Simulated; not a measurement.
Species: neutral flerovium. Configuration: [Rn] 5f14 6d10 7s2 7p1.75 7d0.25 (fractional occupations, a model configuration).

Method: Dirac Kohn-Sham, HCTH/407, spin-unpolarised, spherical densities, finite nucleus; open shells are shared between the two j in proportion to 2j + 1; Fermi nuclear charge, rms radius 6.1 fm (estimated from 0.836 A^(1/3) + 0.57 fm); computed with a radial shooting solver on a logarithmic mesh with Libxc functionals.

Energy parts (hartree):
total: -49766.6391
kinetic: 72516.7688
electron-nucleus: -139166.4345
Hartree: 17633.6946
exchange-correlation: -750.6679

Orbitals (lengths in bohr, moments of r in powers of bohr):
| orbital | occ. | eigenvalue (hartree) | <r^4> |
|---|---|---|---|
| 1s1/2 | 2 | -7381.773 | 5.574e-08 |
| 2s1/2 | 2 | -1513.948 | 6.578e-06 |
| 2p1/2 | 2 | -1479.286 | 3.360e-06 |
| 2p3/2 | 4 | -1037.989 | 0.00001080 |
| 3s1/2 | 2 | -407.5832 | 0.0002384 |
| 3p1/2 | 2 | -389.7427 | 0.0001899 |
| 3p3/2 | 4 | -282.6859 | 0.0004397 |
| 3d3/2 | 4 | -253.8524 | 0.0002630 |
| 3d5/2 | 6 | -235.9682 | 0.0003239 |
| 4s1/2 | 2 | -117.5699 | 0.004464 |
| 4p1/2 | 2 | -108.6373 | 0.004253 |
| 4p3/2 | 4 | -77.92719 | 0.008723 |
| 4d3/2 | 4 | -63.84088 | 0.008188 |
| 4d5/2 | 6 | -58.97476 | 0.009696 |
| 4f5/2 | 6 | -40.49082 | 0.007796 |
| 4f7/2 | 8 | -39.04867 | 0.008431 |
| 5s1/2 | 2 | -31.13399 | 0.06373 |
| 5p1/2 | 2 | -27.06672 | 0.06870 |
| 5p3/2 | 4 | -18.14273 | 0.1393 |
| 5d3/2 | 4 | -12.16841 | 0.1806 |
| 5d5/2 | 6 | -10.91902 | 0.2155 |
| 5f5/2 | 6 | -3.81994 | 0.4283 |
| 5f7/2 | 8 | -3.54659 | 0.4720 |
| 6s1/2 | 2 | -5.98772 | 1.059 |
| 6p1/2 | 2 | -4.47513 | 1.375 |
| 6p3/2 | 4 | -2.52862 | 3.323 |
| 6d3/2 | 4 | -0.78052 | 10.17 |
| 6d5/2 | 6 | -0.61864 | 14.00 |
| 7s1/2 | 2 | -0.60898 | 41.25 |
| 7p1/2 | 0.583333 | -0.28448 | 109.5 |
| 7p3/2 | 1.16667 | -0.12332 | 658.2 |
| 7d3/2 | 0.1 | -0.01745 | 48420 |
| 7d5/2 | 0.15 | -0.01707 | 51130 |

The highest occupied level is 7d5/2 at -0.465 eV. The electron density at the nucleus is 4.19e+07 e/bohr^3. Summed over all electrons, <r^2> = 134.2 bohr^2, which gives a Langevin (diamagnetic) susceptibility term of -106 x 10^-6 cm^3/mol. The density falls to 0.001 e/bohr^3 at r = 4.66 bohr.

The calculation behind this took 0.64 s on one thread (processor not recorded).
